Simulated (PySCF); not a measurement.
## Electron correlation in Po³⁺ (polonium, charge +3)

[Xe] 4f14 5d10 6s2 6p1, 2P determinant. Computed with PySCF 2.14 in aug-cc-pVTZ-PP with ECP60MDF (6s5p4d2f, 55 functions), with a scalar-relativistic core potential. Frozen: 5s2 5p6 5d10; 3 electrons correlated.

| level | correlation energy (mhartree) |
| --- | --- |
| CCSD | -36.39 |
| (T) | -0.32 |
| CCSD(T) | -36.71 |
| CCSDT | -36.80 |

Diagnostics: T1 = 0.0051, D1 = 0.0115, largest double amplitude 0.072.

Q: Is a single reference adequate?

A: Mostly. T1 lies below 0.03, but a double amplitude of this size points to a near-degeneracy that CCSD handles and MP2 describes poorly.
